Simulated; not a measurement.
Reactions of `[SiH3][SiH2]I`.

Gas-phase electronic energies from the program, PBE0-D4/def2-TZVP geometries. CCSD(T)/CBS adds triple-zeta CCSD(T) − MP2 to the extrapolated MP2 energy (def2 sets, frozen cores). This one scheme is used for every species. DFT in def2-TZVPP. Elements past krypton have def2 core potentials. For As, I, Sc outer-core shells are correlated without core-valence functions, which leaves a few kJ/mol of doubt a bond. Scalar relativity is left out up to krypton. One conformer a species, not always the lowest.

```tsv
reaction	PBE-D4 (kcal/mol)	HF/CBS(def2) (kcal/mol)	ωB97M-V (kcal/mol)	MP2/CBS(def2) (kcal/mol)
`[SiH3][SiH2]I` + `[NH2][Sc]([OH])[OH]` → `[NH2][Sc]([OH])[O][SiH3]` + `[SiH3]I`	-19.4	-33.6	-25.8	-26.8
`[SiH3][SiH2]I` + `[CH2]1[NH][AlH]1` → `[SiH3][SiH2][N]1[CH2][AlH]1` + HI	5.9	4.2	4.5	6.6
`[SiH3][SiH2]I` + `OCF` → `FCO[SiH2][SiH3]` + HI	5.3	1.4	2.6	6.0
`[SiH3][SiH2]I` + `C=C(O)Cl` → `C=C(Cl)O[SiH3]` + `[SiH3]I`	-14.0	-24.4	-20.1	-21.0
`[SiH3][SiH2]I` + `BNC=C` → `BN(C=C)[SiH2][SiH3]` + HI	15.9	17.5	14.1	15.8
`[SiH3][SiH2]I` + `CBO` → `CB(O)[SiH2]I` + SiH₄	5.0	6.0	4.6	5.1
`[SiH3][SiH2]I` + `BN[SiH2]Cl` → `BN([SiH2][SiH3])[SiH2]Cl` + HI	12.9	14.2	11.4	13.6
`[SiH3][SiH2]I` + `C[AsH]C` → `C[As](C)[SiH3]` + `[SiH3]I`	-3.9	-4.5	-5.5	-6.7
`[SiH3][SiH2]I` + `NC(O)O` → `NC(O)O[SiH3]` + `[SiH3]I`	-12.6	-24.4	-19.3	-19.5
`[SiH3][SiH2]I` + `O[Si](F)(Cl)O[SiH3]` → `F[Si](Cl)(O[SiH3])O[SiH3]` + `[SiH3]I`	-17.8	-32.0	-24.6	-25.3
```

Question: Give the CCSD(T)/CBS values in the same order. (An estimate is asked.)

Answer: Computed: -25.7, 5.4, 4.0, -19.3, 14.6, 5.1, 12.2, -5.1, -18.0, -24.0 kcal/mol.

Largest T1 diagnostic: 0.016, for `[NH2][Sc]([OH])[OH]`.

Wall times of runs on species here (2 to 16 atoms): PBE-D4/def2-TZVPP single point (24 runs), 0.4 to 13 s each on 2 to 4 threads, plus one NVIDIA H100 GPU for 5 of the runs; PBE0-D4/def2-TZVP vibrational analysis (16 runs), 3.6 s to 3.1 min each on 2 to 4 threads, plus one NVIDIA H100 GPU for 2 of the runs. They ran on various AMD EPYC, Arm Neoverse and Intel Xeon processors (where recorded). Some hosts and some GPUs were shared, and the program was a development build.
